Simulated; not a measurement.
A set of 12 reactions (ligand exchange), with CCSD(T)/CBS values in kJ/mol:

```json
{"reaction": "`O[SiH](S)Cl` + CH₃OH → `CO[SiH](O)Cl` + H₂S", "ΔE": "-54.8"}
{"reaction": "`CB[SiH](F)F` + `[NH2][AlH2]` → `CB[NH][AlH2]` + `F[SiH2]F`", "ΔE": "-146.0"}
{"reaction": "`[SiH3]O[AsH2]` + `C[SeH]` → `C[Se][AsH2]` + `O[SiH3]`", "ΔE": "-64.3"}
{"reaction": "`C[SiH](C)[SnH3]` + H–F → `C[SiH](F)[SnH3]` + CH₄", "ΔE": "-131.3"}
{"reaction": "`[F][Ti]([F])([Cl])[SeH]` + `CNC` → `C[N](C)[Ti]([F])([Cl])[SeH]` + H–F", "ΔE": "37.0"}
{"reaction": "`[SiH3][SiH]1O[SiH2]1` + HCl → `Cl[SiH]1O[SiH2]1` + SiH₄", "ΔE": "-98.8"}
{"reaction": "`CB(F)[SiH3]` + CH₃NH₂ → `CNB(F)[SiH3]` + CH₄", "ΔE": "-140.0"}
{"reaction": "`C[SiH](F)[SiH2]F` + H₂Se → `C[SiH](F)[SeH]` + `F[SiH3]`", "ΔE": "-90.5"}
{"reaction": "`[NH2][W](=[O])([OH])=[S]` + HCl → `[NH2][W](=[O])(=[S])[Cl]` + H₂O", "ΔE": "-39.5"}
{"reaction": "`C=C[SiH2]Cl` + `S[SiH](Cl)Cl` → `C=C[SiH2]S[SiH](Cl)Cl` + HCl", "ΔE": "25.0"}
{"reaction": "`CC[SiH](Cl)O[SiH3]` + CH₃OH → `CO[SiH](Cl)O[SiH3]` + `CC`", "ΔE": "-113.7"}
{"reaction": "`B[CH2][GeH2][SeH]` + `[F][Al]([F])[SH]` → `B[S][Al]([F])[F]` + `[CH3][GeH2][SeH]`", "ΔE": "-76.6"}
```

Computed with an electronic-structure code on PBE0-D4/def2-TZVP structures; ΔE is electronic, products minus reactants. CCSD(T)/CBS is the MP2 limit (def2-TZVPP, def2-QZVPP) plus CCSD(T) − MP2 in def2-TZVPP, frozen cores. This one scheme is used for every species. DFT in def2-TZVPP. B3LYP here is the variant with VWN-RPA as its local correlation; programs differ in this. Elements past krypton have def2 core potentials. For As, Ge, Se, Sn, Ti, W outer-core shells are correlated without core-valence functions, which leaves a few kJ/mol of doubt a bond. Scalar relativity is left out up to krypton. One conformer a species, not always the lowest. Close contacts that the SMILES don't draw, and that count in the energies: H···Al 1.95 Å in `CB[NH][AlH2]`; H···Al 1.92 Å in `B[S][Al]([F])[F]`.

Q: Give the mean, mean absolute and largest difference (level minus CCSD(T)/CBS, kJ/mol) for: r2SCAN-D4, PBE0-D4, ωB97X-V, ωB97M-V, PBE, r2SCAN, B3LYP, HF/def2-TZVPP, MP2/def2-TZVPP, CCSD/def2-TZVPP, CCSD(T)/def2-TZVPP, HF/def2-QZVPP, MP2/def2-QZVPP, CCSD/CBS(def2). (An estimate is asked.)

A: The calculation gave: 
```csv
level,mean,mean absolute,largest
r2SCAN-D4,2.0,6.1,31.8
PBE0-D4,4.6,6.8,22.4
ωB97X-V,5.5,7.2,33.1
ωB97M-V,2.8,5.3,29.2
PBE,8.2,10.3,39.1
r2SCAN,2.5,6.9,36.0
B3LYP,5.9,10.9,44.5
HF/def2-TZVPP,5.4,19.2,54.5
MP2/def2-TZVPP,-4.8,5.1,-13.0
CCSD/def2-TZVPP,2.8,5.1,16.8
CCSD(T)/def2-TZVPP,1.1,2.6,7.1
HF/def2-QZVPP,5.2,19.9,56.4
MP2/def2-QZVPP,-5.5,5.9,-15.8
CCSD/CBS(def2),1.7,3.3,9.7
```

The largest T1 diagnostic in the set is 0.024, for `[F][Ti]([F])([Cl])[SeH]` (customary mark 0.02).

CCSD(T)/CBS is a level of theory with its own doubt, and the functionals carry their triple-zeta basis error, so these figures describe this set and don't rank the functionals.

Wall times of runs on species here (2 to 15 atoms): PBE0-D4/def2-TZVPP single point (43 runs), 0.15 to 18 s each on 2 to 4 threads, plus one NVIDIA H100 GPU for 5 of the runs; B97M-V/def2-TZVPP single point (36 runs), 0.45 to 16 s each on 2 to 4 threads, plus one NVIDIA H100 GPU for 2 of the runs; wB97M-V/def2-TZVPP single point (43 runs), 0.55 to 24 s each on 2 to 4 threads, plus one NVIDIA H100 GPU for 5 of the runs; CCSD(T)/def2-QZVPP single point (12 runs), 0.75 s to 4.8 min each on 2 to 4 threads; PBE0-D4/def2-TZVP relaxation (43 runs), 0.6 s to 3.2 min each on 2 to 4 threads, plus one NVIDIA H100 GPU for 6 of the runs; PBE0-D4/def2-TZVP vibrational analysis (35 runs), 0.8 s to 5.3 min each on 2 to 4 threads, plus one NVIDIA H100 GPU for one of the runs. They ran on various AMD EPYC, Arm Neoverse and Intel Xeon processors (where recorded). Some hosts and some GPUs were shared, so the times are rough. The program was a development build.
